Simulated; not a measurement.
A nudged elastic band was laid between two geometries of BFH3Sn (6 atoms, charge 0, multiplicity 2).

The calculation used UKS B3LYP-D4/def2-SVP.

```
movable images  : 9
climbing image  : yes
spring          : 5.0 eV/Å²
optimiser       : quadratic models (default)
start path      : through a guess of the saddle point
force threshold : 0.05 eV/Å
iteration limit : 60
end points      : relaxed
```

Initial state:

```xyz
6
Properties=species:S:1:pos:R:3
F -1.431 -1.426 0.813
B -0.710 -0.946 -0.184
Sn 0.370 1.012 0.051
H -0.732 -1.522 -1.249
H 1.659 1.331 -1.050
H 0.844 1.552 1.619
```

Final state:

```xyz
6
Properties=species:S:1:pos:R:3
F -0.606 -1.414 0.738
B -0.279 -0.753 -0.369
Sn 0.131 1.758 -0.133
H -0.852 -0.962 -1.407
H 0.886 -0.264 -0.379
H 0.720 1.635 1.550
```

**Question.** What changes between the two ends?

**Answer.** Bonds formed: B2–H5.

**Question.** Give the energies along the band, and the barrier.

**Answer.** The forces met the threshold. The highest image is number 7 of 0 to 10, 57.6 kJ/mol above the first end and 87.0 kJ/mol above the last; the last end lies 29.4 kJ/mol below the first. A vibrational analysis at the climbing image gives one clearly imaginary mode, 661i cm⁻¹: a first-order saddle point.

```
image  path coordinate (Å)  energy (kJ/mol)  B2–H5 (Å)
    0                 0.00              0.0       3.40
    1                 0.30              1.2       3.36
    2                 0.59              4.9       3.28
    3                 0.89             11.2       3.14
    4                 1.19             21.0       2.93
    5                 1.48             34.2       2.68
    6                 1.78             48.7       2.41
    7                 2.08             57.6       2.10
    8                 2.39             37.4       1.74
    9                 2.69            -14.8       1.39
   10                 3.00            -29.4       1.26
```

**Question.** What is the geometry of the highest image?

**Answer.** 
```xyz
6
Properties=species:S:1:pos:R:3
F -0.916 -1.441 0.700
B -0.688 -0.663 -0.336
Sn 0.229 1.388 -0.040
H -0.817 -1.056 -1.467
H 1.322 -0.049 -0.389
H 0.869 1.821 1.532
```

**Question.** What are the harmonic wavenumbers there?

**Answer.** 661i, 195, 319, 358, 545, 681, 734, 1041, 1284, 1555, 1758, 2627 cm⁻¹.

The band took 12 iterations and roughly 6 core-minutes.

The run took 3 min on 2 threads of Intel(R) Xeon(R) Platinum 8488C (Sapphire Rapids), with other jobs on the host, peak memory 0.21 GiB.
